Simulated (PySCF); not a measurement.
A GIAO shielding run with PySCF 2.14 (density fitting, non-relativistic, gas phase) on `CN(C)[Si@H]1CCC[SiH2]1`, C₅H₁₅NSi₂:

```
$ OMP_NUM_THREADS=1 python probes_run.py task.json out

{"job": {"kind": "nmr", "xc": "PBE0", "basis": "pcSseg-1"}, "charge": 0, "multiplicity": 1}
C     -2.359522    -1.198790     0.556958
N     -1.636896    -0.226833    -0.224968
C     -2.478058     0.419046    -1.198277
Si    -0.276813     0.612210     0.424034
C      0.909145    -0.638356     1.246865
C      2.334973    -0.143163     1.009989
C      2.608548     0.108291    -0.474669
Si     1.248089     1.254131    -1.178737
H     -1.679570    -1.689452     1.247266
H     -3.171031    -0.738170     1.133650
H     -2.798776    -1.951913    -0.103634
H     -2.936015    -0.330870    -1.849369
H     -1.880044     1.095364    -1.804495
H     -3.283449     0.995523    -0.725435
H     -0.632676     1.626050     1.451136
H      0.797846    -1.627600     0.799015
H      0.739913    -0.752095     2.317499
H      2.482394     0.788588     1.564346
H      3.054642    -0.869581     1.402698
H      3.612092     0.516356    -0.597398
H      2.595244    -0.848057    -1.001512
H      1.701390     2.650365    -1.105237
H      1.043822     0.975940    -2.606708
```

Hardware: 1 thread of an Arm Neoverse N1, shared host. The job also computes population analyses, field gradients, ring-centre shieldings.

(1) How large is the calculation?

(2) How long does it take, and how much memory does it need?

## Answers

(1) 80 electrons, 225 basis functions and 1207 auxiliary functions.

(2) 100 s of wall time, with 14 SCF cycles and 4 response iterations; peak memory 1 GiB. Times on a shared host scatter by some tens of per cent.
